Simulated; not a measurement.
Reactions of C2H8Si2 (`C=C([SiH3])[SiH3]`).

Calculated with an electronic-structure code (gas phase, PBE0-D4/def2-TZVP geometries, no zero-point term in ΔE). CBS: MP2 limit from def2 TZ/QZ plus the TZ coupled-cluster correction, frozen cores. This one scheme is used for every species. For Ge outer-core shells are correlated without core-valence functions, which leaves a few kJ/mol of doubt a bond. Scalar relativity is left out up to krypton. Each species was taken in one conformer, which may not be the lowest.

**Question.** Order these by ΔE at CCSD(T)/CBS, lowest first. (Estimate.)
A. `C=C([SiH3])[SiH3]` + `[OH][GeH]([F])[F]` → `[OH][GeH]([F])[SiH3]` + `C=C(F)[SiH3]`
B. `C=C([SiH3])[SiH3]` + `N[SiH](O)F` → `O[SiH](F)N[SiH3]` + `C=C[SiH3]`
C. `C=C([SiH3])[SiH3]` + `[CH3][Al]([OH])[OH]` → `[CH3][Al]([OH])[O][SiH3]` + `C=C[SiH3]`
D. `C=C([SiH3])[SiH3]` + NH₃ → `C=C(N)[SiH3]` + SiH₄
E. `C=C([SiH3])[SiH3]` + `OCO` → `OCO[SiH3]` + `C=C[SiH3]`
F. `C=C([SiH3])[SiH3]` + `O[SiH]` → `[SiH]O[SiH3]` + `C=C[SiH3]`

**Answer.** C (-1.10 eV), F (-0.92 eV), E (-0.72 eV), B (-0.50 eV), D (+0.56 eV), A (+1.51 eV).

Largest T1 diagnostic: 0.016, for `O[SiH]`.

Wall times of runs on species here (4 to 12 atoms): PBE0-D4/def2-TZVP relaxation (16 runs), 2 s to 2.2 min each; PBE0-D4/def2-TZVP vibrational analysis (13 runs), 6 s to 2.5 min each. They ran on 2 to 4 threads of various AMD EPYC, Arm Neoverse and Intel Xeon processors (where recorded). Some hosts were shared, so the times are rough. The program was a development build.
